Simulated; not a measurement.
Reactions of C4H8O2, SMILES `C=COCOC`.

Gas-phase electronic energies from the program, PBE0-D4/def2-TZVP geometries. CBS: MP2 limit from def2 TZ/QZ plus the TZ coupled-cluster correction, frozen cores. This one scheme is used for every species, atoms too. DFT in def2-TZVPP. B3LYP here is the variant with VWN-RPA as its local correlation; programs differ in this. No spin–orbit coupling; open shells (•) take unrestricted orbitals. Spin–orbit coupling would lower the free atoms: a little for C, O. For V outer-core shells are correlated without core-valence functions, so the limit isn't a true one: a few kJ/mol of doubt a bond, and 10 to 20 or more in all where bonds break to atoms. Scalar relativity is left out up to krypton. Each species was taken in one conformer, which may not be the lowest.

| reaction | CCSD(T)/CBS(def2) (kJ/mol) |
| --- | --- |
| `C=COCOC` + `[NH]=[V]([NH2])([OH])[OH]` → `C[N]=[V]([NH2])([OH])[OH]` + `C=COCO` | -40 |
| `C=COCOC` → `C1COCOC1` | ? |
| `C=COCOC` → `C=COCCO` | -30 |
| `C=COCOC` → 4 C• + 8 H• + 2 O• | 5612 |

(1) Fill in the missing values. (Estimate.)

Largest T1 diagnostic: 0.030, for `[NH]=[V]([NH2])([OH])[OH]`, so its coupled-cluster energy is less sure.

Answers

(1) Computed: `C=COCOC` → `C1COCOC1`: -81.9 kJ/mol.

Wall times of runs on species here (10 to 14 atoms): PBE0-D4/def2-TZVPP single point (6 runs), 1.4 to 4.2 s each on 2 to 4 threads, plus one NVIDIA H100 GPU for 4 of the runs; PBE0-D4/def2-TZVP vibrational analysis, 2.7 min on 4 threads. They ran on various AMD EPYC and Arm Neoverse processors. The hosts and some GPUs were shared, and the program was a development build.
